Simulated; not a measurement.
Results of a calculation; reference values are marked as such.
Effect of the nuclear size on neutral copernicium, [Rn] 5f14 6d10 7s2. Level of theory: Dirac Kohn-Sham, PBE, spin-unpolarised, spherical densities, finite nucleus; Fermi nuclear charge, rms radius 6.07 fm (a radial shooting solver on a logarithmic mesh with Libxc functionals). The rms radius is varied about that value; shifts are against it.

rms radius (fm)  total energy shift (eV)  density at nucleus (e/bohr^3)  1s1/2 shift (meV)  2s1/2 shift (meV)  6s1/2 shift (meV)  6p1/2 shift (meV)  7s1/2 shift (meV)  6d5/2 shift (meV)  7p1/2 (empty) shift (meV)
5.1001                              -813                      4.113e+07            -289000             -61800               -308              -40.0              -30.9               12.4                       1.25
5.7923                              -235                      3.655e+07             -83600             -17800              -88.7              -11.6              -8.92               3.57                      0.360
6.0716                                 0                      3.499e+07              0.000              0.000              0.000              0.000              0.000              0.000                      0.000
6.3752                               256                      3.344e+07              91300              19400               96.7               12.7               9.71              -3.90                     -0.391
6.8852                               689                      3.113e+07             245000              52200                260               34.3               26.1              -10.5                      -1.05

Slopes of the eigenvalues against <r^2> in GHz/fm^2, as finite differences over the two radii next to the reference (eigenvalue slopes, not the field-shift constants of lines): 1s1/2 5960000, 2s1/2 1270000, 6s1/2 6320, 6p1/2 829, 7s1/2 635, 6d5/2 -255, 7p1/2 (empty) -25.6.

Time and hardware: 5 timed runs behind this took 0.3 s of wall time each, on one thread of Arm Neoverse N1. The hosts were shared with other jobs.
